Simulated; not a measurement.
Results of a calculation; reference values are marked as such.
The holmium ion Ho2+, configuration [Kr] 4d10 4f13 5p6 (not the ground configuration). Code: a radial shooting solver on a logarithmic mesh with Libxc functionals. Model: non-relativistic Kohn-Sham, MS2 meta-GGA, spin-polarised, spherical densities, point nucleus; open shells are filled with parallel spins first (spin-orbit coupling, left out, can overturn this in heavy ions); meta-GGA in the generalised Kohn-Sham scheme; relativity is left out, which matters for an element this heavy.

X-ray form factor f0, the Fourier transform of the density (f0(0) = 65):

sin(theta)/lambda (1/angstrom)  f0 (electrons)
0.05                                    64.296
0.1                                     62.327
0.15                                    59.453
0.2                                     56.096
0.25                                    52.614
0.3                                     49.236
0.4                                     43.165
0.5                                     38.019
0.6                                     33.598
0.8                                     26.525
1                                       21.616
1.25                                    17.830
1.5                                     15.470
2                                       11.894

Cost: the run behind this needed 0.29 s on one thread (processor not recorded).
